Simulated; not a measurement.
Reactions of `[Cl][InH][GeH3]`.

Calculated with an electronic-structure code (gas phase, PBE0-D4/def2-TZVP geometries, no zero-point term in ΔE). CCSD(T)/CBS is the MP2 limit (def2-TZVPP, def2-QZVPP) plus CCSD(T) − MP2 in def2-TZVPP, frozen cores. Double bonds are as drawn, so ΔE can hold a change between cis and trans. Elements past krypton have def2 core potentials. For Br, Ge, I, In, Te outer-core shells are correlated without core-valence functions, which leaves a few kJ/mol of doubt a bond. Scalar relativity is left out up to krypton. Each species was taken in one conformer, which may not be the lowest.

**Question.** Order these by ΔE at CCSD(T)/CBS, lowest first. (An estimate is asked.)
A. `[Cl][InH][GeH3]` + `Br/C=C/I` → `[Cl][InH][I]` + `[GeH3]/[CH]=C\Br`
B. `[Cl][InH][GeH3]` + `C=CCN` → `N[CH2][GeH3]` + `C=[CH][InH][Cl]`
C. `[Cl][InH][GeH3]` + `[GeH3][TeH]` → `[GeH3][Te][GeH3]` + `[Cl][InH2]`
D. `[Cl][InH][GeH3]` + `CCBr` → `[GeH3][CH2]CBr` + `[Cl][InH2]`
E. `[Cl][InH][GeH3]` + `C=COB(O)O` → `OB(O)[O][GeH3]` + `C=[CH][InH][Cl]`
F. `[Cl][InH][GeH3]` + `B[SiH2]OBF` → `[F][In]([Cl])[GeH3]` + `BO[SiH2]B`
G. `[Cl][InH][GeH3]` + `OC(O)F` → `OC(F)[O][GeH3]` + `[Cl][InH2]`
H. `[Cl][InH][GeH3]` + `CC[N](C)[AlH2]` → `CC[N](C)[InH][Cl]` + `[AlH2][GeH3]`

**Answer.** A (-128.5 kJ/mol), E (-31.5 kJ/mol), C (-11.6 kJ/mol), G (+27.8 kJ/mol), B (+55.3 kJ/mol), D (+75.3 kJ/mol), F (+84.9 kJ/mol), H (+102.4 kJ/mol).

Largest T1 diagnostic: 0.015, for `CC[N](C)[InH][Cl]`.

Wall times of runs on species here (4 to 15 atoms): PBE0-D4/def2-TZVPP single point (22 runs), 0.8 to 12 s each on 2 to 4 threads, plus one NVIDIA H100 GPU for one of the runs; PBE0-D4/def2-TZVP vibrational analysis (17 runs), 5.5 s to 3 min each on 2 to 4 threads. They ran on various AMD EPYC, Arm Neoverse and Intel Xeon processors (where recorded). Some hosts and some GPUs were shared with other jobs. The program was a development build.
